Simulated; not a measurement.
A set of 12 reactions (group exchange), with CCSD(T)/CBS values in kJ/mol:

```json
{"reaction": "`CCB(F)Br` + `SBS` → `CCB(S)S` + `FBBr`", "ΔE": "13.2"}
{"reaction": "`B[SiH2]N[SiH2]F` + `C=C` → `F[SiH2]N[SiH3]` + `BC=C`", "ΔE": "-55.0"}
{"reaction": "`CB[SiH2][SiH2][AlH2]` + `[AlH3]` → `CB[SiH2][AlH2]` + `[AlH2][SiH3]`", "ΔE": "3.7"}
{"reaction": "`N[SiH](N)N` + SiH₄ → `N[SiH](N)[SiH3]` + NH₃", "ΔE": "79.0"}
{"reaction": "`[NH2][AlH][SiH2][TeH]` + `CC(O)O` → `CC(O)(O)[TeH]` + `[NH2][AlH][SiH3]`", "ΔE": "115.8"}
{"reaction": "`N=C[Si](N)(O)S` + CH₃OH → `N=CCO` + `N[SiH](O)S`", "ΔE": "5.8"}
{"reaction": "`CC(C)[TeH]` + `BNC` → `BNC[TeH]` + `CCC`", "ΔE": "4.2"}
{"reaction": "`BOC[SiH3]` + `ClCI` → `[SiH3]C(Cl)I` + `BOC`", "ΔE": "-18.0"}
{"reaction": "`[CH3][GaH][CH3]` + CH₃SH → `[CH3][GaH][CH2]S` + CH₄", "ΔE": "-19.1"}
{"reaction": "`CB[CH2][SbH2]` + `OCF` → `CBC(O)F` + `[CH3][SbH2]`", "ΔE": "56.2"}
{"reaction": "`NC(=O)S` + `C#C` → `C#CC(=O)S` + NH₃", "ΔE": "26.8"}
{"reaction": "`N#C[SiH](C#N)C#N` + `C[SeH]` → `N#CC[SeH]` + `N#C[SiH2]C#N`", "ΔE": "37.2"}
```

Isolated molecules relaxed with PBE0-D4/def2-TZVP; ΔE leaves out vibrations. CBS: MP2 limit from def2 TZ/QZ plus the TZ coupled-cluster correction, frozen cores. This one scheme is used for every species. Functionals use def2-TZVPP. B3LYP here is the variant with VWN-RPA as its local correlation; programs differ in this. def2 core potentials past Kr. For Br, Ga, I, Sb, Se, Te outer-core shells are correlated without core-valence functions, which leaves a few kJ/mol of doubt a bond. Scalar relativity is left out up to krypton. One conformer a species, not always the lowest. Close contacts that the SMILES don't draw, and that count in the energies: S···Ga 2.67 Å in `[CH3][GaH][CH2]S`.

**Question.** Give the mean, mean absolute and largest difference (level minus CCSD(T)/CBS, kJ/mol) for: r2SCAN-D4, PBE0-D4, ωB97X-V, B2PLYP, r2SCAN, PBE0, B3LYP, HF/def2-TZVPP, MP2/def2-TZVPP, CCSD/def2-TZVPP, HF/def2-QZVPP, MP2/def2-QZVPP, HF/CBS(def2), CCSD/CBS(def2). (Best estimate.)

**Answer.** Computed: 
| level | mean | mean absolute | largest |
| --- | --- | --- | --- |
| r2SCAN-D4 | -1.7 | 4.0 | -5.8 |
| PBE0-D4 | -1.2 | 4.4 | -13.3 |
| ωB97X-V | 0.2 | 4.5 | -10.6 |
| B2PLYP | -1.6 | 4.8 | -9.4 |
| r2SCAN | -1.9 | 4.3 | -7.1 |
| PBE0 | -1.8 | 6.5 | -11.5 |
| B3LYP | -3.0 | 7.9 | -16.9 |
| HF/def2-TZVPP | 0.6 | 15.1 | -26.1 |
| MP2/def2-TZVPP | -0.1 | 3.5 | 8.4 |
| CCSD/def2-TZVPP | 0.1 | 3.1 | -5.8 |
| HF/def2-QZVPP | 0.7 | 15.2 | -26.9 |
| MP2/def2-QZVPP | 0.2 | 3.8 | 7.6 |
| HF/CBS(def2) | 0.7 | 15.2 | -27.0 |
| CCSD/CBS(def2) | 0.6 | 2.6 | 4.6 |

The largest T1 diagnostic in the set is 0.017, for `C#CC(=O)S` (customary mark 0.02).

CCSD(T)/CBS is a level of theory with its own doubt, and the functionals carry their triple-zeta basis error, so these figures describe this set and don't rank the functionals.

Wall times of runs on species here (4 to 15 atoms): PBE0-D4/def2-TZVPP single point (47 runs), 0.25 to 6 s each on 2 to 4 threads, plus one NVIDIA H100 GPU for one of the runs; wB97X-V/def2-TZVPP single point (47 runs), 0.75 to 15 s each on 2 to 4 threads, plus one NVIDIA H100 GPU for one of the runs; PBE0-D4/def2-TZVP relaxation (47 runs), 0.85 s to 1.9 min each on 2 to 4 threads, plus one NVIDIA H100 GPU for 2 of the runs; PBE0-D4/def2-TZVP vibrational analysis (42 runs), 1.7 s to 5.3 min each on 2 to 4 threads, plus one NVIDIA H100 GPU for one of the runs. They ran on various AMD EPYC, Arm Neoverse and Intel Xeon processors (where recorded). Some hosts and some GPUs were shared with other jobs. The program was a development build.
